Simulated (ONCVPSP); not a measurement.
# americium (Am): one change to an ONCV potential, before and after

Am, optimised norm-conserving Vanderbilt (ONCV), made with ONCVPSP 4.0.1 (PBE, scalar-relativistic). Core [Xe] 4f14 5d10 5f6, reference 6s2 6p6 6d1 7s1.5 (charge +0.5). Waves: 6s+7s: rc 2.40 bohr, ncon 4, nbas 8, qcut 4.9 1/bohr, 2 projectors; 6p: rc 1.60 bohr, ncon 5, nbas 10, qcut 4.5 1/bohr, 2 projectors, debl 2.1 Ha; 6d: rc 3.45 bohr, ncon 4, nbas 8, qcut 4.2 1/bohr, 2 projectors, debl 2.3 Ha. Local part: polynomial inside 1.30 bohr (lpopt 5, dvloc0 0 Ha). Core correction: Teter function, fcfact 3.75, rcfact 1.8.

Change: s: qcut 6.7; p: qcut 6.2; d: qcut 5.8.

Cutoffs: the cutoffs (Ha) at which the residual kinetic energy of the hardest occupied pseudo-wave falls to 1 and 0.1 mHa per electron; they do not see the model core or the augmentation charge, which bear on the density cutoff. Errors are all-electron minus pseudo energies relative to the spin-unpolarised reference configuration.

Task: What does the change do?

Result: The potential gets softer (49 Ha and 118 Ha → 16 Ha and 20 Ha); both files keep a bound ghost (s); the errors of the 4 common tests hardly move.

```tsv
quantity	base	changed
cutoff, loose	49 Ha	16 Ha
cutoff, tight	118 Ha	20 Ha
loose cutoff by channel	s 8.3 Ha, p 49 Ha, d 5.4 Ha	s 13 Ha, p 16 Ha, d 5.7 Ha
bound ghosts	s	s
GHOST(+) flags under 300 eV	p at 73.2 eV, d at 123.4 eV	p at 58.3 eV, d at 119.8 eV
error for 6s2 6p6 6d1 7s2, meV [ΔE -2.85 eV]	-2.1	-1.8
error for 6s2 6p6 6d1 7s1, meV [ΔE 4.18 eV]	-11	-10
error for 6s2 6p6 6d1 7s0, meV [ΔE 16.82 eV]	-146	-139
error for 6s2 6p6 6d2 7s0, meV [ΔE 6.15 eV]	-48	-44
s: phases at 2.44 bohr within 0.05 rad from the reference energy up to (Ha; the scan ends near 5)	4.0	4.4
p: phases at 1.62 bohr within 0.05 rad from the reference energy up to (Ha; the scan ends near 5)	2.6	2.1
d: phases at 3.49 bohr within 0.05 rad from the reference energy up to (Ha; the scan ends near 5)	3.2	3.2
rms error of d²Exc/dni dnj with the model core, mHa	2.39	2.29
```

 A true bound ghost makes a file unfit for plane-wave use even where its test errors are small: the radial tests pick states by their node count and pass the ghost by.

The phases are scanned on a grid, which can step over a narrow ghost, so a range of agreement may be shorter than given.

Cost: of two timed runs behind this, the shorter needed 7.2 s of wall time and the longer 7.3 s, on one thread (processor not recorded).
